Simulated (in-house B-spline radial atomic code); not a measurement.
# Bk¹⁹⁺: [Xe] 4f14 5d10

Level of theory: Dirac-Hartree-Fock, average of configuration, Fermi nucleus of rms radius 5.81532 fm; calculated with a B-spline radial code for spherical atoms.

Z_r = [3n² - l(l+1)]/(2<r>); Z_e = n√(-2ε); the last column is Slater's effective charge. Values are occupation-weighted means over j. An effective charge above Z reflects the relativistic contraction of the inner shells.

```csv
shell,electrons,ε (eV),<r> (bohr),Z_r,Z_e,Slater
1s,2,-132960,0.0126,119.03,98.85,96.70
2s,2,-25866,0.05201,115.37,87.20,92.85
2p,6,-21643,0.0491,101.84,79.77,92.85
3s,2,-7026.8,0.1356,99.53,68.18,85.75
3p,6,-5835.2,0.1401,89.24,62.13,85.75
3d,10,-4674.3,0.1295,81.06,55.61,75.85
4s,2,-2181.9,0.2931,81.90,50.65,69.25
4p,6,-1781.2,0.3147,73.09,45.77,69.25
4d,10,-1343.8,0.3277,64.09,39.75,57.85
4f,14,-921.47,0.3194,56.35,32.92,46.45
5s,2,-800.58,0.5962,62.90,38.35,39.35
5p,6,-664.72,0.656,55.64,34.95,39.35
5d,10,-504.41,0.7359,46.88,30.44,25.85
```

The least bound orbital is 5d5/2 at -498.9 eV, and it is also the most diffuse (<r> = 0.7441 bohr).

Spin-orbit splittings of the orbital energies (j = l + 1/2 above j = l - 1/2 when positive): 2p 5001 eV, 3p 1180 eV, 3d 230 eV, 4p 320.8 eV, 4d 58.3 eV, 4f 15.7 eV, 5p 84.97 eV, 5d 13.87 eV.

For the 1s electron the small component carries 14.4 % of the norm, the zero-frequency Breit interaction raises the level by 616 eV, self-energy by 435.9 eV, and vacuum polarisation lowers it by 117.9 eV.

The density falls to 0.001 bohr⁻³ at 1.77 bohr; Σ<r²> = 13.933 bohr² gives, by the non-relativistic formula and without the paramagnetism of open shells, a Langevin diamagnetic susceptibility of -11.04×10⁻⁶ cm³/mol.

Time and hardware: a run of the calculation behind this took 0.79 s of wall time on one thread (processor not recorded).
